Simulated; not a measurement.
`[F][GaH][ZnH]` + `BS` → `B[S][ZnH]` + `[F][GaH2]` at 700 K and 1 bar (cleavage of the Zn–Ga bond).

Gas-phase electronic energies from the program, PBE0-D4/def2-TZVP geometries. CBS: MP2 limit from def2 TZ/QZ plus the TZ coupled-cluster correction, frozen cores. This one scheme is used for every species. For Ga outer-core shells are correlated without core-valence functions, which leaves a few kJ/mol of doubt a bond. Scalar relativity is left out up to krypton.

```json
{"species": "`[F][GaH][ZnH]`", "CCSD(T)/CBS energy (Eh)": "-3803.33961", "H − E (kJ/mol)": "90.3", "S (J/(mol·K))": "393.1"}
{"species": "`BS`", "CCSD(T)/CBS energy (Eh)": "-424.38198", "H − E (kJ/mol)": "115.9", "S (J/(mol·K))": "297.3"}
{"species": "`B[S][ZnH]`", "CCSD(T)/CBS energy (Eh)": "-2202.78318", "H − E (kJ/mol)": "127.5", "S (J/(mol·K))": "381.6"}
{"species": "`[F][GaH2]`", "CCSD(T)/CBS energy (Eh)": "-2024.95631", "H − E (kJ/mol)": "74.9", "S (J/(mol·K))": "302.8"}
```

H − E and S are ideal-gas, rigid-rotor, harmonic terms from PBE0-D4/def2-TZVP. 1 Eh = 2625.50 kJ/mol, R = 8.31446 J/(mol·K).

**Question.** By hand: ΔE, ΔH, ΔS and ΔG.

**Answer.** ΔE = (-2202.78318) + (-2024.95631) − (-3803.33961) − (-424.38198) = -0.01790 Eh = -47.0 kJ/mol. Δ(H − E) = 127.5 + 74.9 − 90.3 − 115.9 = -3.8, so ΔH = -50.8 kJ/mol. ΔS = 381.6 + 302.8 − 393.1 − 297.3 = -6.0 J/(mol·K). ΔG = -50.8 − 700 × (-6.0)/1000 = -46.6 kJ/mol.

**Question.** By hand: the equilibrium constant, and the temperature at which ΔG would vanish if ΔH and ΔS stayed fixed.

**Answer.** log₁₀ K = −ΔG/(RT ln 10) = 3.5. ΔG = 0 at ΔH/ΔS = 8467 K, far beyond where these terms or the molecules hold.

The number of gas molecules stays the same, so ΔS is small and ΔH decides. A doubt of 5 kJ/mol in ΔE shifts log₁₀ K by 0.4 here. These are equilibria of isolated gas molecules and say nothing of rates. Largest T1 diagnostic: 0.017 (customary marks: 0.02 for closed shells, 0.045 for open ones).

Wall times of runs on species here (4 to 6 atoms): PBE0-D4/def2-TZVP relaxation (4 runs), 4.1 to 28 s each; PBE0-D4/def2-TZVP vibrational analysis (4 runs), 8 to 61 s each. They ran on 2 threads of AMD EPYC 7R13 or Arm Neoverse V2 (where recorded). Some hosts were shared with other jobs. The program was a development build.
